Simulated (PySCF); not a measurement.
Structure problem from calculated spectra and properties.

Elements present: C, H and N. Monoisotopic mass: 92.0374 u.

* NMR, other nuclei: isotropic shieldings of nuclei other than C and H, by class: -39 (1 N), 80 (1 N) ppm [GIAO PBE0/pcSseg-1]
* Dipole: 3.19 D [PBE0/def2-SVPD]
* 1H NMR: chemical shifts (computed TMS as zero) by class: 8.39 (1 H), 7.66 (1 H), 7.33 (1 H), 3.16 (1 H) ppm [GIAO PBE0/pcSseg-1]
* 13C NMR: chemical shifts (computed TMS as zero) by class: 143.7 (1 C), 136.7 (1 C), 115.5 (1 C), 93.1 (1 C), 77.9 (1 C) ppm [GIAO PBE0/pcSseg-1]
* Rotational structure: rotational constants A, B, C: 9.620, 1.999, 1.655 GHz [GFN2-xTB]
* UV, first state: lowest singlet excitation: 5.42 eV (229 nm, f = 0.347) [TDDFT PBE0/def2-SVPD]
* Triplet: lowest triplet excitation (Tamm–Dancoff): 3.62 eV [TDA PBE0/def2-SVPD]

The electronic properties come from PySCF, for the isolated species, density fitting. Levels stand in brackets. Isolated species at its GFN2-xTB geometry, gas phase. Each NMR value is the plain mean over a class of atoms that symmetry, rotation or inversion makes alike.

**Question.** Which formula fits the mass and the elements?

**Answer.** C5H4N2 (calculated 92.0374). No other formula that holds each of these elements comes within 0.0003 u with a fitting electron parity and a possible valence count.

**Question.** Propose a structure and show how it fits.

**Answer.** Numbering: `[CH:1]#[C:2][c:3]1[cH:4][n:5][cH:6][nH:7]1`. Its formula, C5H4N2, gives 5 degrees of unsaturation: 1 ring and 4 π bonds in the structure found (Kekulé form). 5 carbons fall into 5 classes; from least to most shielded: aromatic CH next to a ring nitrogen [C4] (143.7 ppm), aromatic CH next to a ring nitrogen [C6] (136.7 ppm), substituted aromatic carbon [C3] (115.5 ppm), terminal alkyne carbon [C1] (93.1 ppm), alkyne carbon [C2] (77.9 ppm). Hydrogen classes from least to most shielded: 1 H on a pyrrole-type nitrogen, N7 (8.39 ppm), 1 H on an aromatic CH next to a ring nitrogen, C4 (7.66 ppm), 1 H on an aromatic CH next to a ring nitrogen, C6 (7.33 ppm), 1 H on a terminal alkyne carbon, C1 (3.16 ppm). The other shieldings belong to: -39 ppm, pyridine-type nitrogen [N5]; 80 ppm, pyrrole-type nitrogen [N7]. S1 is mainly HOMO→LUMO (weight 0.89); the largest Löwdin shares of the orbital it empties are 0.19 on the substituted aromatic carbon, 0.18 on the terminal alkyne carbon, 0.17 on an aromatic CH next to a ring nitrogen and 0.16 on an aromatic CH next to a ring nitrogen, of the orbital it fills 0.18 on the terminal alkyne carbon, 0.15 on the alkyne carbon, 0.13 on an aromatic CH next to a ring nitrogen and 0.13 on the substituted aromatic carbon. The optimised geometry has point group Cs and is an asymmetric top. Structure: `C#Cc1cnc[nH]1`. Computed isomers that give other values at the same levels: `[H]/N=C\C=C=CC#N` (rotational constant A: 10.927 GHz; this holds for the one conformer computed); `C=CC(C#N)C#N` (rotational constant A: 2.970 GHz; this holds for the one conformer computed); `C/C(C#N)=C/C#N` (13C chemical shifts (computed TMS as zero) by class: 139.9 (1 C), 120.9 (1 C), 119.6 (1 C), 119.5 (1 C), 25.3 (1 C) ppm). The assignments are read from this structure; whether some other isomer fits the data as well wasn't checked.

Run times: 5 timed runs behind this (inputs of 11 atoms) took 12 to 43 s of wall time each (median 22 s), on one thread of Arm Neoverse V1 (where recorded). Of these: PBE0/pcSseg-1 NMR shielding (2 runs), 12 to 36 s each; TDDFT PBE0/def2-SVPD, 43 s. Each time covers all that its run computed. Some hosts were shared with other jobs, which can slow a run.
